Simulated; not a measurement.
Reactions of `C#C[SiH](F)CF`.

Gas-phase electronic energies from the program, PBE0-D4/def2-TZVP geometries. CCSD(T)/CBS adds triple-zeta CCSD(T) − MP2 to the extrapolated MP2 energy (def2 sets, frozen cores). This one scheme is used for every species, atoms too. No spin–orbit coupling; open shells (•) take unrestricted orbitals. Spin–orbit coupling would lower the free atoms: a little for C, F, Si. Each species was taken in one conformer, which may not be the lowest.

(1) Order these by ΔE at CCSD(T)/CBS, lowest first. (An estimate is asked.)
A. `C#C[SiH](F)CF` + `OBO` → `OBOCF` + `C#C[SiH2]F`
B. `C#C[SiH](F)CF` → `C#C[SiH2]F` + `[CH]F`
C. `C#C[SiH](F)CF` + HCl → `FC[SiH](F)Cl` + `C#C`
D. `C#C[SiH](F)CF` + NH₃ → `N[SiH](F)CF` + `C#C`
E. `C#C[SiH](F)CF` + H–F → `FC[SiH](F)F` + `C#C`
F. `C#C[SiH](F)CF` → 3 C• + 2 F• + 4 H• + Si•

Largest T1 diagnostic: 0.018, for `[CH]F`.

## Answers

(1) E (-108.9 kJ/mol), C (-65.2 kJ/mol), D (-32.1 kJ/mol), A (+36.1 kJ/mol), B (+381.9 kJ/mol), F (+4126.2 kJ/mol).

Wall-clock times of runs on species here: PBE0-D4/def2-TZVP vibrational analysis (10 runs), 1.2 s to 4.4 min each. They ran on 2 to 4 threads of various AMD EPYC and Arm Neoverse processors (where recorded). Some shared hosts; development build.
